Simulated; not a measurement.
Basis-set extrapolation for CH₆AlNO, SMILES `[CH3][Al]([NH2])[OH]` (PBE0-D4/def2-TZVP geometry, frozen core). Multiplicity 1, RHF reference.

```json
{"": "HF", "def2-TZVPP": "-412.787555", "def2-QZVPP": "-412.803835"}
{"": "MP2 correlation", "def2-TZVPP": "-0.718128", "def2-QZVPP": "-0.771329"}
{"": "CCSD(T) correlation", "def2-TZVPP": "-0.772919", "def2-QZVPP": "not run"}
```

Energies in hartree. Use E(X) = E(∞) + A·exp(−7.88·√X) for Hartree–Fock and E(X) = E(∞) + B·X^(−2.97) for correlation, with X = 3 and 4, and add CCSD(T) minus MP2 of the smaller set to the MP2 limit.

What is the CCSD(T) energy at the basis-set limit?

HF limit: -412.803835 + (-0.016280) × 0.13774 = -412.80608. MP2 limit: -0.771329 + (-0.053201) × 0.74074 = -0.81074. Higher-order term: -0.772919 − (-0.718128) = -0.05479. Total: -413.67161 hartree, 291.8 kJ/mol below CCSD(T)/def2-TZVPP.

Wall times of runs on this molecule (10 atoms): PBE0-D4/def2-TZVPP single point, 2.8 s; MP2/def2-QZVPP single point, 17 s; PBE0-D4/def2-TZVP relaxation, 21 s; PBE0-D4/def2-TZVP vibrational analysis, 2.2 min. They ran on 2 threads (processor not recorded). The program was a development build.
